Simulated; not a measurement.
All-electron atom: No3+ in [Rn] 5f13 (the NIST ground configuration). All-electron calculation, scalar-relativistic Kohn-Sham, BLYP, spin-polarised, spherical densities, point nucleus; open shells are filled with parallel spins first (spin-orbit coupling, left out, can overturn this in heavy ions). Program: a radial shooting solver on a logarithmic mesh with Libxc functionals.

Radial electron density D(r) = 4 pi r^2 rho(r):

r (bohr),D(r) (e/bohr),spin D(r)
0.0009163,36.05,-0.00000890
0.001067,42.76,-0.0000105
0.001252,50.89,-0.0000123
0.001457,59.66,-0.0000142
0.00171,69.98,-0.0000164
0.001991,80.74,-0.0000185
0.002336,92.87,-0.0000207
0.00272,104.9,-0.0000227
0.003192,117.5,-0.0000245
0.003716,128.8,-0.0000258
0.004326,138.8,-0.0000264
0.005076,147.1,-0.0000264
0.005909,152.0,-0.0000257
0.006935,153.4,-0.0000248
0.008073,151.1,-0.0000245
0.009474,145.7,-0.0000264
0.01103,139.1,-0.0000324
0.01294,133.3,-0.0000462
0.01507,132.0,-0.0000698
0.01768,137.6,-0.000109
0.02058,150.7,-0.000161
0.02416,170.6,-0.000229
0.02812,190.4,-0.000292
0.03274,204.3,-0.000314
0.03842,206.2,-0.000167
0.04473,194.9,0.000441
0.05249,176.5,0.00235
0.0611,164.7,0.00689
0.0717,168.6,0.0176
0.08348,185.8,0.0378
0.09796,202.0,0.0754
0.114,198.1,0.131
0.1338,171.0,0.208
0.1558,142.1,0.284
0.1814,132.1,0.337
0.2128,143.8,0.331
0.2478,153.2,0.246
0.2908,137.9,0.106
0.3385,103.1,0.00405
0.3972,69.82,0.0397
0.4625,56.48,0.263
0.5427,55.68,0.645
0.6318,53.94,1.000
0.7414,45.55,1.20
0.8631,35.10,1.18
1.013,25.89,0.971
1.179,19.35,0.697
1.373,13.92,0.436
1.611,8.882,0.227
1.875,5.032,0.103
2.201,2.310,0.0367
2.562,0.9078,0.0110
3.007,0.2698,0.00233
3.5,0.06623,0.000380
4.107,0.01100,0.0000313
4.782,0.001437,-5.31e-07
5.611,0.0001168,-6.42e-07

D(r) has 5 maxima, at r = 0.00677, 0.0363, 0.103, 0.248, 0.560 bohr, and minima at 0.0145, 0.0641, 0.178, 0.501 bohr, inside which lie 1.80, 10.69, 30.26, 63.44 electrons.

The run behind this needed 0.41 s on one thread (processor not recorded).
